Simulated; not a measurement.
Reactions of BCl₂HS (`SB(Cl)Cl`).

Isolated molecules relaxed with PBE0-D4/def2-TZVP; ΔE leaves out vibrations. CCSD(T)/CBS is the MP2 limit (def2-TZVPP, def2-QZVPP) plus CCSD(T) − MP2 in def2-TZVPP, frozen cores. This one scheme is used for every species, atoms too. Functionals use def2-TZVPP. B3LYP here is the variant with VWN-RPA as its local correlation; programs differ in this. No spin–orbit coupling; open shells (•) take unrestricted orbitals. Spin–orbit coupling would lower the free atoms: a little for Cl. Each species was taken in one conformer, which may not be the lowest.

```
                                             reaction  LDA (SPW92) (kJ/mol)  B3LYP-D4 (kJ/mol)  CCSD(T)/CBS(def2) (kJ/mol)
                         `SB(Cl)Cl` → `S[B]Cl`• + Cl•                   564                481                         500
          `SB(Cl)Cl` + `N=C=O` → `O=C=NB(Cl)Cl` + H₂S                   -24                -32                         -25
`SB(Cl)Cl` + `OCC(F)(F)F` → `FC(F)(F)COB(Cl)Cl` + H₂S                   -51                -57                         -54
              `SB(Cl)Cl` + `CCO` → `CCOB(Cl)Cl` + H₂S                   -68                -73                         -71
                    `SB(Cl)Cl` → `Cl[B]Cl`• + `[SH]`•                   512                435                         453
```

Largest T1 diagnostic: 0.018, for `N=C=O`.

Wall times of runs on species here: PBE0-D4/def2-TZVP vibrational analysis (10 runs), 2.9 s to 2.2 min each. They ran on 2 to 4 threads of various AMD EPYC and Arm Neoverse processors (where recorded), plus one NVIDIA H100 GPU for one of the runs. Some shared hosts and GPUs; development build.
